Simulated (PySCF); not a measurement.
H₄OSiZn (SMILES [OH][Zn][SiH3]), singlet, at a GFN2-xTB geometry (such geometries of metal compounds can be far from the true shape); CASSCF(6,5)/6-31G (PySCF).

Starting point, a job that works:

Here is a job for PySCF.
```python
from pyscf import gto, scf, mcscf
import numpy

mol = gto.M(
    atom='''
Zn   -0.092828    0.202553   -0.510995
O    -0.284957    1.919481   -0.608719
H    -0.440160    2.673570   -1.167745
Si    0.306201   -1.351812    1.180769
H     0.363329   -2.749292    0.741205
H    -0.726040   -1.318204    2.224852
H     1.580553   -1.113134    1.870509
''',
    basis='6-31g',
    charge=0,
    spin=0,
    verbose=4,
)

mf = scf.RHF(mol)
mf.kernel()
mc = mcscf.CASSCF(mf, 5, 6)
mc.fix_spin_(ss=0.0)
mc.kernel()
occ = numpy.linalg.eigvalsh(mc.fcisolver.make_rdm1(mc.ci, mc.ncas, mc.nelecas))[::-1]
ss = mc.fcisolver.spin_square(mc.ci, mc.ncas, mc.nelecas)[0]
print('natural occupations', occ.round(4), ' <S^2>', round(ss, 4))
```

It converges to -2143.57776 Eh.

Edit:
```diff
 mf.kernel()
-mc = mcscf.CASSCF(mf, 5, 6)
+mc = mcscf.CASSCF(mf, 6, 5)
 mc.fix_spin_(ss=0.0)
```

Question: Predict the outcome of the edited job.

Answer: The numbers of orbitals and electrons are swapped; PySCF takes orbitals first. The run stops with an error: `AssertionError`.

Edit:
```diff
 mf.kernel()
-mc = mcscf.CASSCF(mf, 5, 6)
+mc = mcscf.CASSCF(mf, 58, 6)
 mc.fix_spin_(ss=0.0)
```

Question: What does the program do after this edit?

Answer: The active space reaches past the basis. The run stops with an error: `AssertionError`.
